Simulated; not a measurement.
Species: cubic cage (HSiO1.5)7(trifluoromethylSiO1.5) (charge 0, multiplicity 1).

Give a relaxed geometry from PBE-D3(BJ)/def2-SVP run with an electronic-structure code.

the end point of this relaxation.
Z-matrix (Å, degrees):
```
Si
O 1 1.6515
O 1 1.6515 2 111.28
O 1 1.6515 2 111.28 3 -124.72
Si 2 1.6660 1 146.33 3 62.52
O 5 1.6588 2 109.32 1 60.05
O 5 1.6589 6 110.04 2 120.07
Si 6 1.6614 5 148.17 7 59.18
O 8 1.6599 6 109.74 5 -59.53
Si 9 1.6607 8 147.92 6 60.27
O 10 1.6607 9 109.75 8 60.32
Si 11 1.6598 10 147.94 9 -60.34
O 10 1.6607 11 109.75 12 60.34
Si 13 1.6599 10 147.92 11 -60.32
O 14 1.6613 13 109.74 10 60.24
Si 15 1.6588 14 148.19 13 -59.51
O 16 1.6589 15 110.04 14 59.16
O 12 1.6614 11 109.74 10 60.26
Si 18 1.6588 12 148.17 11 -59.51
O 19 1.6588 18 110.04 12 59.15
H 19 1.4786 18 109.58 12 179.70
H 16 1.4786 15 109.58 14 179.70
H 5 1.4786 6 109.58 8 179.72
H 14 1.4792 13 109.31 10 179.95
H 8 1.4792 9 109.31 10 179.98
H 12 1.4792 11 109.31 10 179.96
H 10 1.4794 11 109.19 12 -180.00
C 1 1.9177 2 107.60 5 -179.84
F 28 1.3572 1 111.33 2 179.87
F 28 1.3572 29 107.55 1 122.22
F 28 1.3572 29 107.55 30 115.57
```
